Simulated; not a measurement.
Question: Coulomb parameter of the 4f shell of the terbium ion Tb2+ in the model configuration [Xe] 4f8 6s1, as a second difference U = [E(n + 0.5) + E(n - 0.5) - 2 E(n)] / (0.5)^2 with all orbitals relaxed. "Bare": the charge of the atom changes with n. "Screened": the 6s shell takes up the change at fixed total charge, which measures U(4f,4f) + U(6s,6s) - 2 U(4f,6s). Calculated with a radial shooting solver on a logarithmic mesh with Libxc functionals: scalar-relativistic Kohn-Sham, PBE, spin-unpolarised, spherical densities, finite nucleus; Fermi nuclear charge, rms radius 5.06 fm. Estimate both.

Answer: U(bare) = 17.766 eV, U(screened by 6s) = 7.502 eV, against the Slater integral F0(4f,4f) = 30.542 eV with frozen orbitals.

Time and hardware: 5 timed runs behind this took 0.1 to 0.12 s of wall time each (median 0.11 s), on one thread (processor not recorded).
